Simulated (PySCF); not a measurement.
Geometry (Å), X unknown:
```tsv
atom	x	y	z
F1	-0.61	-1.50	-0.96
X2	0.01	0.00	-0.01
F3	1.72	-0.75	0.07
F4	0.62	1.49	0.95
F5	-1.71	0.75	-0.08
F6	-0.43	-0.85	1.61
F7	0.44	0.84	-1.62
```

Total charge 0, multiplicity 1, PBE0-D3(BJ)/def2-SVP geometry.

GIAO shieldings of the other atoms, PBE0, x2c-TZVPall-2c with free s on X and pcSseg-1 elsewhere, two-component X2C with screened spin–orbit coupling, gas phase (PySCF).

```tsv
atoms	spin-free (ppm)	with spin–orbit (ppm)
F1/F5	125.3	135.6
F3	125.2	135.6
F4	125.4	135.8
F6/F7	125.2	135.6
```

The difference holds spin–orbit coupling and the nuclei's own spin-dependent field terms, which count from fluorine on.

What is X, and roughly what is its own shielding with spin–orbit coupling?

Results:

X is tellurium (Te); σ = 3251 ppm at X2. The compound is SMILES F[Te@OH21](F)(F)(F)(F)F, F6Te.

Of two timed runs behind this (inputs of 7 atoms), the shorter needed 49 s of wall time and the longer 2.5 min, on one thread of AMD EPYC 7R43. The hosts were shared with other jobs.
